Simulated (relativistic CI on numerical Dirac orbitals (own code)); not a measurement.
# Level scheme of Md

Computed by Dirac-Coulomb-Breit CI, separate exchange-only KLI orbitals for each configuration, QED by a radiative potential, valence Slater integrals scaled by 0.85, P86 correlation estimate, and configurations built on the next ion tied to the tabulated ionisation energy (semi-empirical) (own radial code, finite nucleus).

Configurations in the expansion (outside the closed core [Rn]): 5f13.7s2, 5f13.7s.7d, 5f13.7s.8s, 5f13.7s.8p, 5f13.7s.7p, 5f13.7s.8d, 5f13.7s.9s, 5f13.7s.7f, 5f13.7s.8f, 5f13.7p2, 5f13.6d2, 5f14.7s, 5f13.7s.6d, 5f14.7p, 5f13.6d.7p, 5f13.7s.6f, 5f14.6d, 5f12.7s2.6d, 5f13.7s.9p, 5f13.7s.5g, 5f12.7s2.7p, 5f14.7d, 5f13.7d2, 5f12.7s2.8p. Levels of other configurations are missing.

The lowest level is 5f13.7s2 2F°_7/2, with 96 % of that term; Hund's rules for 5f13.7s2 give 2F° with J = 7/2, in agreement.

```
No.  Configuration  Term     J  E (cm⁻¹)   %  Next component (%)  Landé g   jj configuration (%)
  1       5f13.7s2   2F°   7/2       0.0  96      3 5f13.7p2 2F°    1.142           5f7/2^7 (96)
  2       5f13.7s2   2F°   5/2   15998.9  95      3 5f13.7p2 2F°    0.856   5f5/2^5 5f7/2^8 (95)
  3     5f13.7s.7p    4D   7/2   17903.5  53               21 4F    1.279  5f7/2^7 7s 7p1/2 (95)
  4     5f13.7s.7p    2G   7/2   18926.7  48               22 4D    1.049  5f7/2^7 7s 7p1/2 (84)
  5     5f13.7s.7p    4G   9/2   19288.2  48               24 4F    1.195  5f7/2^7 7s 7p1/2 (83)
  6     5f13.7s.7p    4D   5/2   19684.7  28               26 2D    1.128  5f7/2^7 7s 7p1/2 (80)
  7   5f12.7s2.6d‡    4F   9/2   22200.7  72               12 4G    1.292     5f7/2^6 6d3/2 (80)
  8     5f13.7s.7p    4G  11/2   22528.0  96     2 5f13.6d.7p 4G    1.272  5f7/2^7 7s 7p3/2 (96)
  9     5f13.7s.7p    2D   3/2   23072.2  72               21 4D    0.866  5f7/2^7 7s 7p3/2 (97)
 10     5f13.7s.7p    2F   5/2   23389.4  46               24 4D    1.054  5f7/2^7 7s 7p3/2 (93)
 11     5f13.7s.7p    2F   7/2   23541.9  36               35 4F    1.194  5f7/2^7 7s 7p3/2 (94)
 12     5f13.7s.7p    4F   9/2   23659.5  61               19 2G    1.272  5f7/2^7 7s 7p3/2 (88)
 13   5f12.7s2.6d‡    2K  15/2   24808.2  57               35 4K    1.077     5f7/2^6 6d3/2 (93)
 14     5f13.7s.6d   4P°   5/2   25026.5  88               8 4D°    1.570  5f7/2^7 7s 6d3/2 (70)
 15   5f12.7s2.6d‡    4G  11/2   25410.8  75               16 4H    1.232     5f7/2^6 6d3/2 (76)
 16   5f12.7s2.7p‡   4G°  11/2   25463.6  64              16 2H°    1.214     5f7/2^6 7p1/2 (91)
 17   5f12.7s2.7p‡   2I°  13/2   25816.3  45              28 4I°    1.119     5f7/2^6 7p1/2 (93)
 18     5f13.7s.7p    2F   7/2   25870.2  37   24 5f12.7s2.6d 2F    1.142  5f7/2^7 7s 7p3/2 (40)
 19   5f12.7s2.6d‡    4K  17/2   26210.2  97                3 2L    1.172     5f7/2^6 6d5/2 (96)
 20     5f13.7s.7p    2G   9/2   26536.4  60   18 5f12.7s2.6d 2G    1.117  5f7/2^7 7s 7p3/2 (61)
 21     5f13.7s.6d   4H°  13/2   26956.3  97   1 5f12.7s2.7p 2I°    1.228  5f7/2^7 7s 6d5/2 (97)
 22     5f13.7s.6d   2P°   3/2   27083.4  46              37 4P°    1.453  5f7/2^7 7s 6d3/2 (64)
 23     5f13.7s.7p    2D   5/2   27084.1  72     7 5f13.6d.7p 2D    1.163  5f7/2^7 7s 7p3/2 (74)
 24     5f13.7s.6d   4H°  11/2   27212.6  64              33 2H°    1.121  5f7/2^7 7s 6d3/2 (54)
 25   5f12.7s2.6d‡    4H  13/2   27437.4  48               27 4I    1.153     5f7/2^6 6d3/2 (82)
 26     5f13.7s.6d   2H°   9/2   27458.1  67              31 4H°    0.928  5f7/2^7 7s 6d3/2 (89)
 27     5f13.7s.7p    2F   7/2   27520.7  27   20 5f12.7s2.6d 4F    1.186     5f7/2^6 6d3/2 (48)
 28     5f13.7s.6d   4D°   7/2   27906.8  80              10 4F°    1.391  5f7/2^7 7s 6d3/2 (50)
 29     5f13.7s.6d   4D°   5/2   28175.1  42              40 2D°    1.248  5f7/2^7 7s 6d5/2 (58)
 30     5f13.7s.6d   2D°   3/2   28359.2  69              14 4D°    0.815  5f7/2^7 7s 6d5/2 (77)
 31   5f12.7s2.6d‡    2H  11/2   28509.0  47               18 2I    1.089     5f7/2^6 6d5/2 (53)
 32     5f13.7s.6d   4F°   9/2   28530.7  84               5 2G°    1.303  5f7/2^7 7s 6d5/2 (70)
 33   5f12.7s2.6d‡    2F   5/2   28785.5  27               24 2D    1.193     5f7/2^6 6d3/2 (95)
 34     5f13.7s.6d   4F°   7/2   28804.0  32              19 2F°    1.180     5f7/2^6 7p1/2 (42)
 35   5f12.7s2.6d‡    4I  15/2   28829.1  86               13 2K    1.181     5f7/2^6 6d5/2 (93)
 36     5f13.7s.6d   4G°   9/2   29203.7  26  20 5f12.7s2.7p 2G°    1.117     5f7/2^6 7p1/2 (53)
 37   5f12.7s2.6d‡    4F   9/2   29316.0  24               23 2G    1.127     5f7/2^6 6d3/2 (81)
 38     5f13.7s.6d   4G°  11/2   29352.9  88               7 2H°    1.255  5f7/2^7 7s 6d5/2 (90)
 39   5f12.7s2.6d‡    2I  13/2   29374.9  49               37 4H    1.126     5f7/2^6 6d5/2 (85)
 40     5f13.7s.6d   2G°   7/2   29551.1  29              24 4G°    1.026  5f7/2^7 7s 6d3/2 (62)
 41     5f13.7s.6d   2F°   5/2   29633.9  66              18 4F°    0.867  5f7/2^7 7s 6d5/2 (52)
 42     5f13.7s.6d   4G°   9/2   29676.2  28              24 2G°    1.115  5f7/2^7 7s 6d5/2 (41)
 43     5f13.7s.6d   2P°   1/2   29792.9  60              19 4D°    0.888  5f7/2^7 7s 6d5/2 (92)
 44     5f13.7s.6d   2G°   7/2   29854.0  35  11 5f12.7s2.7p 4D°    1.065  5f7/2^7 7s 6d5/2 (51)
 45     5f13.7s.6d   2H°  11/2   30144.7  85     10 5f13.7p2 2H°    1.092  5f7/2^7 7s 6d5/2 (53)
```

Energies count from the lowest computed level; ° marks odd parity. Filled j subshells are mostly left out of the jj labels. ‡ marks configurations that were not tied to measured data.

The mean weight of the leading LS term, summed over parents, in these 45 levels is 59 %, and that of the leading jj configuration (from the same eigenvectors) 76 %, so jj coupling describes them better and the LS labels are nominal.

Configurations that consist of the next ion and one excited electron were tied to the tabulated ionisation energy; Rydberg ones are usually within 1,000 to 3,000 cm⁻¹ and the lowest ones within about 6,000 (9,000 in d shells), while levels on excited terms of the next ion carry the error of that term, and the other configurations can be misplaced by 10,000 cm⁻¹ or more. Rates follow the energies as ν³ (E1, M1) or ν⁵ (E2), so rates, branching and lifetimes can be off by large factors. The fine structure of a lone outer electron comes out too small, for d and f at times inverted, and misplaced configurations move strength between like terms.

LS names give the leading component of a level, which can be under half, so a name can repeat, a term be missing and a line seem to break the LS rules.

Timing: the run behind this took 16 s (wall time) on one thread (processor not recorded).
